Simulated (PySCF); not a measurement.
C2H8BN, singlet, geometry from GFN2-xTB. Base run: HF/6-31G*, polarisability (PySCF).

Input for PySCF:
```python
from pyscf import gto, scf
from pyscf.prop import polarizability

mol = gto.M(
    atom='''
B     0.230097   -1.159013   -0.985306
H    -0.463905   -1.259657   -1.924172
H     1.095577   -1.922119   -0.780737
N     0.024108   -0.121434   -0.103234
C     0.813512    0.104311    1.085684
C    -1.008595    0.878335   -0.250311
H     1.295528    1.087190    1.047200
H     0.181189    0.073310    1.979596
H     1.580918   -0.659632    1.172132
H    -1.683146    0.865272    0.612638
H    -0.568808    1.879153   -0.319758
H    -1.586094    0.685704   -1.149968
''',
    basis='6-31g*',
    charge=0,
    spin=0,
    verbose=4,
)

mf = scf.RHF(mol)
mf.kernel()
alpha = mf.Polarizability().polarizability()[2, 2]
print('alpha_zz =', alpha)
```

The base run was repeated with changes; each row names its change, and settings that it needs were set with it.

```csv
change,alpha_zz (bohr³),basis functions,core-seconds (rough)
base,40.36,72,0.9
finite field (a.u.) = 0.001; conv_tol = 1e-11,40.36,72,0.9
finite field (a.u.) = 0.05; conv_tol = 1e-11,40.70,72,0.9
basis = STO-3G,21.88,28,0.2
basis = 6-31G,39.99,52,0.4
finite field (a.u.) = 0.02; conv_tol = 1e-11,40.41,72,0.9
finite field (a.u.) = 0.001; conv_tol = 1e-6,40.36,72,0.6
functional = pbe0,42.85,72,10
basis = def2-SVP,41.97,96,2
functional = pbe,43.96,72,10
basis = cc-pVDZ,[?],96,2
functional = camb3lyp,[?],72,20
```

Question: Some entries are withheld; supply them.

Answer: 
- basis = cc-pVDZ, alpha_zz (bohr³): 42.98
- functional = camb3lyp, alpha_zz (bohr³): 42.12

Finite-field rows take the second difference of the energy in a field along z; a small field with loose convergence shows SCF noise divided by the square of the field, and a large one adds hyperpolarisability.
